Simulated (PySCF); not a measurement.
disilylmethane (CH$_{8}$Si$_{2}$), singlet, at a GFN2-xTB geometry. Base run: MP2/STO-3G in PySCF.

Input for PySCF:
```python
from pyscf import gto, scf, mp

mol = gto.Mole()
mol.atom = '''
    Si    1.469501    0.675243   -0.004315
    C     0.249959   -0.773362   -0.140745
    Si   -1.582865   -0.324499    0.068147
    H     2.839701    0.182994   -0.185178
    H     1.181014    1.668952   -1.040543
    H     1.358676    1.297376    1.316715
    H     0.513805   -1.524899    0.604684
    H     0.384534   -1.254531   -1.110514
    H    -1.982528    0.632796   -0.965442
    H    -1.804865    0.261220    1.391816
    H    -2.402995   -1.534148   -0.060719
'''
mol.basis = 'sto-3g'
mol.charge = 0
mol.spin = 0
mol.verbose = 5
mol.build()

mf = scf.RHF(mol)
mf.kernel()

pt = mp.MP2(mf)
pt.kernel()
print('E(MP2) = %.10f' % pt.e_tot)
mf.analyze()
```

The base run was repeated with changes; each row names its change, and settings that it needs were set with it.

| change | ΔE vs base (eV) | SCF-reference <S^2> | SCF cycles | SCF-reference dipole (D) |
|---|---|---|---|---|
| base | 0.00 | 0.000 | 7 | 0.15 |
| reference = unrestricted | 0.00 | 0.000 | 9 | 0.15 |
| charge = -1; multiplicity = 2 | 12.34 | 0.765 | 13 | - |
| charge = 2; multiplicity = 1 | 25.26 | 0.000 | 10 | - |
| charge = 0; multiplicity = 3 | 12.66 | 2.014 | 12 | 1.04 |
| charge = 1; multiplicity = 2 | 8.58 | 0.761 | 12 | - |
| charge = 0; multiplicity = 5 | 24.53 | 6.019 | 13 | 1.60 |
| charge = 1; multiplicity = 4 | 21.33 | 3.760 | 14 | - |

Open shells are given as the SCF converged; they aren't shown to be the lowest states, and a large step between rows can be another state.

All states are at the same geometry, so the differences are vertical. Another spin state of an ion may lie lower. Anions depend strongly on diffuse functions, and one that lies above the neutral species isn't bound at this level. A row whose <S^2> is well above S(S+1) is a mixture of spin states.
